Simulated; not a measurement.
## Nudged elastic band run: CH5ClNSb

Input:

```yaml
crystal:
  periodic: [false, false, false]
  atoms:
    - { symbol: "N", position_ang: [-0.278884, 1.915332, 0.344869] }
    - { symbol: Sb, position_ang: [0.898634, 0.320126, 0.873778] }
    - { symbol: C, position_ang: [-0.167078, -1.325006, -0.135473] }
    - { symbol: Cl, position_ang: [0.968577, -2.70588, -0.280967] }
    - { symbol: H, position_ang: [-0.645098, 1.885174, -0.603998] }
    - { symbol: H, position_ang: [-1.057178, 2.056682, 0.983988] }
    - { symbol: H, position_ang: [1.896775, 0.50828, -0.50594] }
    - { symbol: H, position_ang: [-1.032463, -1.659848, 0.450159] }
    - { symbol: H, position_ang: [-0.494785, -1.041161, -1.143415] }
basis:
  gaussian: { orbitals: def2-SVP }
hamiltonian:
  xc: r2scanh
  dispersion: d4
neb:
  order_check: false
  images: 7
  f_tol: 0.5
  max_iterations: 39
  initial_path: idpp
  final_atoms:
    - { symbol: "N", position_ang: [-0.66388891, 1.61684144, 0.31247913] }
    - { symbol: Sb, position_ang: [0.810701, 0.29864522, 0.88902999] }
    - { symbol: C, position_ang: [-0.14977918, -1.37885904, -0.13417576] }
    - { symbol: Cl, position_ang: [1.03089111, -2.70933794, -0.33939298] }
    - { symbol: H, position_ang: [-0.51031742, 2.03590465, -0.60185189] }
    - { symbol: H, position_ang: [-0.77470715, 2.37408107, 0.98215116] }
    - { symbol: H, position_ang: [1.8490829, 0.53863422, -0.46284091] }
    - { symbol: H, position_ang: [-0.99249639, -1.75261498, 0.45991715] }
    - { symbol: H, position_ang: [-0.51098597, -1.06959563, -1.12231488] }
```

Run as:

```bash
$ dft run input.yaml --threads 2 --pin off --max-ram 3072MiB --backend cpu --events-out ev --progress --plain --runs-dir out
```

Output, in part (warnings, iteration lines, the closing report on the highest movable image, with atoms numbered from 0):

```
NEB end point (image 0): max|allowed force component| = 1.016e-2 eV/Å (the criterion of neb.relax_end_points is 1.000e-1)
NEB end point (image 8): max|allowed force component| = 1.129e-2 eV/Å (the criterion of neb.relax_end_points is 1.000e-1)
NEB iter   1: max|band force component| = 2.763e-1 eV/Å  barrier→ = 0.0624 eV  barrier← = 0.0749 eV  CI = image 4  Δτ_max = 0.0000 Å  (241 SCF iters)
Total energy: -21661.92083019 eV, -796.0609075321 hartree
Atom 0 at    -0.516825     1.709128     0.291254 Å, force    -0.050568     0.043973    -0.047249 eV/Å
Atom 1 at     0.839708     0.363204     0.878144 Å, force     0.262726    -0.241981     0.076954 eV/Å
Atom 2 at    -0.094626    -1.361170    -0.108107 Å, force     0.023418    -0.043482     0.008825 eV/Å
Atom 3 at     1.126514    -2.663981    -0.254068 Å, force     0.028881    -0.058744    -0.012469 eV/Å
Atom 4 at    -0.677927     1.931146    -0.680753 Å, force    -0.153842     0.172379     0.075813 eV/Å
Atom 5 at    -1.053937     2.219368     0.973755 Å, force    -0.132412     0.159646    -0.115198 eV/Å
Atom 6 at     1.848545     0.600199    -0.491867 Å, force     0.028021    -0.045416     0.011272 eV/Å
Atom 7 at    -0.932974    -1.743130     0.487407 Å, force    -0.007229    -0.001484     0.001240 eV/Å
Atom 8 at    -0.449977    -1.101065    -1.112765 Å, force     0.001004     0.015109     0.000812 eV/Å
Dipole moment:    -0.354355     0.415782     0.030559 e Å
```

It converged. The threshold of 0.5 eV/Å is loose, so the images may lie well off the minimum-energy path. The order of the stationary point at the top wasn't checked.

Final band (atoms are numbered from 1 in the order of the input):

| image | path coordinate (Å) | energy (kJ/mol) | height of N1 over the plane of its neighbours (Å) |
| --- | --- | --- | --- |
| 0 | 0.00 | 0.0 | 0.35 |
| 1 | 0.11 | 1.4 | 0.26 |
| 2 | 0.20 | 3.9 | 0.16 |
| 3 | 0.29 | 5.6 | 0.07 |
| 4 | 0.37 | 6.0 | -0.01 |
| 5 | 0.44 | 5.2 | -0.09 |
| 6 | 0.53 | 3.1 | -0.18 |
| 7 | 0.63 | 0.3 | -0.28 |
| 8 | 0.73 | -1.2 | -0.37 |

Time of the run: 42 s on 2 threads of Intel(R) Xeon(R) Platinum 8488C (Sapphire Rapids), on a shared host, peak memory 0.26 GiB.
